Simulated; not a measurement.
The dubnium ion Db4+, configuration [Xe] 4f14 5d10 5f14 6s1.5 6p6 6d1.5 (fractional occupations, a model configuration). Calculated with a radial shooting solver on a logarithmic mesh with Libxc functionals: scalar-relativistic Kohn-Sham, exchange-only LDA, spin-polarised, spherical densities, finite nucleus; open shells are filled with parallel spins first (spin-orbit coupling, left out, can overturn this in heavy ions); Fermi nuclear charge, rms radius 5.96 fm (estimated from 0.836 A^(1/3) + 0.57 fm).

Normalised radial functions P(r) = r R(r), r in bohr:

r,6s up,6p down
0.002154,0.1538,0.0135
0.003398,0.1676,0.0265
0.005318,0.1545,0.0502
0.008324,0.0928,0.0900
0.01313,-0.0345,0.1474
0.02056,-0.1875,0.1977
0.03243,-0.2308,0.1722
0.05076,0.0028,-0.0122
0.08009,0.3255,-0.2560
0.1254,0.0641,-0.1213
0.1962,-0.4605,0.3436
0.3096,0.1923,0.0453
0.4845,0.5513,-0.5482
0.7644,-0.7655,0.2578
1.196,-1.0617,1.0194
1.888,-0.3349,0.6066
2.955,-0.0275,0.1137
4.625,-0.0003,0.0048

6s up: eigenvalue -124.58 eV, 5 radial nodes at r = 0.0118, 0.0506, 0.131, 0.285, 0.601 bohr, <r> = 1.10 bohr, 90 % of the charge inside 1.56 bohr. 6p down: eigenvalue -75.453 eV, 4 radial nodes at r = 0.0497, 0.141, 0.317, 0.694 bohr, <r> = 1.37 bohr, 90 % of the charge inside 1.96 bohr.

The calculation behind this took 0.35 s on one thread (processor not recorded).
